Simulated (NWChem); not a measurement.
System: C₂H₉AlO; SMILES of its parts CO.[CH3][AlH2]

The following NWChem deck was run.

```
start job
memory heap 200 mb stack 900 mb global 1100 mb
geometry units angstroms noautoz
  Al     0.654524    -0.779944    -0.198916
  H      0.992549    -0.318211    -1.705571
  H      1.913446    -1.016351     0.777986
  C     -1.002942    -1.806933     0.089981
  H     -1.259869    -1.904703     1.158062
  H     -0.891183    -2.831920    -0.305505
  H     -1.876900    -1.372825    -0.425896
  C     -0.493896     2.033343    -0.122081
  O      0.231469     1.031422     0.582395
  H     -0.804188     2.831043     0.568081
  H     -1.387986     1.548381    -0.532699
  H      0.100799     2.448020    -0.950114
  H      1.003941     1.399018     1.030615
end
basis spherical
  * library sto-3g
end
dft
  xc pbe0
  iterations 150
  mulliken
end
task dft energy
```

Excerpt of the output:

```
             Northwest Computational Chemistry Package (NWChem) 7.3.0
             --------------------------------------------------------

 C1  symmetry detected

                             Geometry "geometry" -> ""
                             -------------------------

 Output coordinates in angstroms (scale by  1.889725989 to convert to a.u.)

  No.       Tag          Charge          X              Y              Z
 ---- ---------------- ---------- -------------- -------------- --------------
    1 Al                  13.0000     0.69726250    -0.78466885    -0.15976534
    2 H                    1.0000     1.09675354    -0.39986681    -1.67297447
    3 H                    1.0000     1.91351638    -0.94317507     0.88460656
    4 C                    6.0000    -0.95458811    -1.82563083     0.11069559
    5 H                    1.0000    -1.25885698    -1.86957968     1.16987284
    6 H                    1.0000    -0.80780457    -2.86844242    -0.22171404
    7 H                    1.0000    -1.81086750    -1.43716108    -0.46745515
    8 C                    6.0000    -0.49975581     2.00623777    -0.29145928
    9 O                    8.0000     0.20878181     1.05842195     0.49968301
   10 H                    1.0000    -0.85467422     2.83451978     0.33855011
   11 H                    1.0000    -1.36582875     1.48257243    -0.71440664
   12 H                    1.0000     0.12557304     2.38614473    -1.11358599
   13 H                    1.0000     0.95358555     1.46466594     0.96117428

 Effective nuclear repulsion energy (a.u.)     169.3252443119

                                 NWChem DFT Module
                                 -----------------

 Summary of "ao basis" -> "ao basis" (spherical)
 ------------------------------------------------------------------------------
       Tag                 Description            Shells   Functions and Types
 ---------------- ------------------------------  ------  ---------------------
 Al                          sto-3g                  5        9   3s2p
 H                           sto-3g                  1        1   1s
 C                           sto-3g                  3        5   2s1p
 O                           sto-3g                  3        5   2s1p

            General Information
            -------------------
          SCF calculation type: DFT
          Wavefunction type:  closed shell.
          No. of atoms     :    13
          No. of electrons :    42
           Alpha electrons :    21
            Beta electrons :    21
          Charge           :     0
          Spin multiplicity:     1
          Use of symmetry is: off; symmetry adaption is: off
          Maximum number of iterations: 150
          AO basis - number of functions:    33
                     number of shells:    23
          Convergence on energy requested:  1.00D-06
          Convergence on density requested:  1.00D-05
          Convergence on gradient requested:  5.00D-04

              XC Information
              --------------
                         PBE0 Method XC Functional
                     Hartree-Fock (Exact) Exchange  0.250
          PerdewBurkeErnzerhof Exchange Functional  0.750
            Perdew 1991 LDA Correlation Functional  1.000 local
           PerdewBurkeErnz. Correlation Functional  1.000 non-local

             Grid Information
             ----------------
          Grid used for XC integration:  medium
          Radial quadrature: Mura-Knowles
          Angular quadrature: Lebedev.
          Tag              B.-S. Rad. Rad. Pts. Rad. Cut. Ang. Pts.
          ---              ---------- --------- --------- ---------
          Al                  1.25       88          10.0       590
          H                   0.35       45          12.0       434
          C                   0.70       49          11.0       434
          O                   0.60       49          10.0       434
          Grid pruning is: on
          Number of quadrature shells:   640
          Spatial weights used:  Erf1

      Superposition of Atomic Density Guess
      -------------------------------------

 Sum of atomic energies:        -391.19906980

      Non-variational initial energy
      ------------------------------

 Total energy =    -391.287197
 1-e energy   =    -882.991992
 2-e energy   =     322.379551
 HOMO         =      -0.140641
 LUMO         =       0.384452

     ---------------------------------------------
      Total Density - Mulliken Population Analysis
     ---------------------------------------------

    Atom       Charge   Shell Charges
 -----------   ------   -------------------------------------------------------
    1 Al  13    12.01   2.00  1.98  5.78  1.09  1.15
    2 H    1     1.40   1.40
    3 H    1     1.40   1.40
    4 C    6     6.51   1.99  1.40  3.11
    5 H    1     0.96   0.96
    6 H    1     0.96   0.96
    7 H    1     0.96   0.96
    8 C    6     5.76   1.99  1.25  2.52
    9 O    8     8.47   2.00  1.77  4.70
   10 H    1     0.98   0.98
   11 H    1     0.97   0.97
   12 H    1     0.98   0.98
   13 H    1     0.65   0.65

   convergence    iter        energy       DeltaE   RMS-Dens  Diis-err
 ---------------- ----- ----------------- --------- --------- ---------
 d= 0,ls=0.0,diis     1   -394.0232385519 -5.63D+02  2.79D-02  3.28D-01
 d= 0,ls=0.0,diis     2   -394.0612567868 -3.80D-02  1.13D-02  1.51D-01
 d= 0,ls=0.0,diis     3   -394.0828972833 -2.16D-02  2.06D-03  4.00D-03
 d= 0,ls=0.0,diis     4   -394.0834646837 -5.67D-04  5.85D-04  2.87D-04
 d= 0,ls=0.0,diis     5   -394.0835155467 -5.09D-05  6.07D-05  2.31D-06
 d= 0,ls=0.0,diis     6   -394.0835158893 -3.43D-07  1.75D-05  2.66D-07
 d= 0,ls=0.0,diis     7   -394.0835159355 -4.62D-08  1.86D-06  2.46D-09

         Total DFT energy =     -394.083515935512
      One electron energy =     -881.550273665829
           Coulomb energy =      359.470140175265
    Exchange-Corr. energy =      -41.328626756851
 Nuclear repulsion energy =      169.325244311903

 Numeric. integr. density =       41.999993548897

                       DFT Final Molecular Orbital Analysis
                       ------------------------------------

 Vector   19  Occ=2.000000D+00  E=-2.522068D-01
              MO Center=  3.6D-01, -8.6D-04,  1.1D-01, r^2= 3.5D+00
   Bfn.  Coefficient  Atom+Function         Bfn.  Coefficient  Atom+Function
  ----- ------------  ---------------      ----- ------------  ---------------
    29      0.505657   9 O  pz               27     -0.394398   9 O  px
     6      0.352617   1 Al s                11      0.251547   3 H  s
    10      0.220529   2 H  s                28      0.209646   9 O  py
    15      0.196563   4 C  py               14      0.186192   4 C  px
     2     -0.171582   1 Al s                30     -0.170107  10 H  s

 Vector   20  Occ=2.000000D+00  E=-1.653293D-01
              MO Center=  8.9D-01, -1.1D+00,  2.9D-01, r^2= 2.7D+00
   Bfn.  Coefficient  Atom+Function         Bfn.  Coefficient  Atom+Function
  ----- ------------  ---------------      ----- ------------  ---------------
    11      0.609075   3 H  s                14     -0.341784   4 C  px
     7      0.296020   1 Al px                9      0.216167   1 Al pz
    10     -0.213741   2 H  s                15     -0.205173   4 C  py
     3     -0.163882   1 Al px               13     -0.163976   4 C  s
    19      0.140918   7 H  s                 5     -0.117287   1 Al pz

 Vector   21  Occ=2.000000D+00  E=-1.603187D-01
              MO Center=  4.1D-01, -8.8D-01, -6.9D-01, r^2= 2.7D+00
   Bfn.  Coefficient  Atom+Function         Bfn.  Coefficient  Atom+Function
  ----- ------------  ---------------      ----- ------------  ---------------
    10      0.589176   2 H  s                14     -0.360366   4 C  px
     9     -0.279160   1 Al pz               15     -0.253647   4 C  py
    13     -0.191012   4 C  s                 7      0.167405   1 Al px
     5      0.152785   1 Al pz               17      0.146751   5 H  s
     8      0.144757   1 Al py               11     -0.132090   3 H  s

 Vector   22  Occ=0.000000D+00  E= 2.236648D-01
              MO Center=  2.8D-01,  1.0D+00,  2.0D-01, r^2= 2.5D+00
   Bfn.  Coefficient  Atom+Function         Bfn.  Coefficient  Atom+Function
  ----- ------------  ---------------      ----- ------------  ---------------
    26      0.873899   9 O  s                33     -0.608362  13 H  s
    23      0.445728   8 C  py                8     -0.427665   1 Al py
    24     -0.386917   8 C  pz               22     -0.360038   8 C  px
    28      0.360857   9 O  py               21     -0.247719   8 C  s
     6     -0.210160   1 Al s                 7      0.188942   1 Al px

 Vector   23  Occ=0.000000D+00  E= 3.402695D-01
              MO Center=  6.9D-01, -7.4D-01, -1.5D-01, r^2= 3.2D+00
   Bfn.  Coefficient  Atom+Function         Bfn.  Coefficient  Atom+Function
  ----- ------------  ---------------      ----- ------------  ---------------
     6      0.772093   1 Al s                 8     -0.583479   1 Al py
    11     -0.522099   3 H  s                10     -0.427504   2 H  s
    13     -0.373626   4 C  s                22      0.292648   8 C  px
    15     -0.258194   4 C  py               27      0.250017   9 O  px
     7      0.227696   1 Al px                4      0.219524   1 Al py

 Vector   24  Occ=0.000000D+00  E= 3.437338D-01
              MO Center=  2.6D-01,  9.7D-01,  2.8D-01, r^2= 3.0D+00
   Bfn.  Coefficient  Atom+Function         Bfn.  Coefficient  Atom+Function
  ----- ------------  ---------------      ----- ------------  ---------------
    33      0.794392  13 H  s                 8     -0.505644   1 Al py
    31     -0.469798  11 H  s                27     -0.405134   9 O  px
    30      0.388436  10 H  s                29     -0.376395   9 O  pz
    23     -0.342524   8 C  py               28     -0.319761   9 O  py
    22     -0.310278   8 C  px               24     -0.273573   8 C  pz

[...]
```

Level: PBE0/STO-3G. Geometry: optimised at PBE0/def2-SVP.
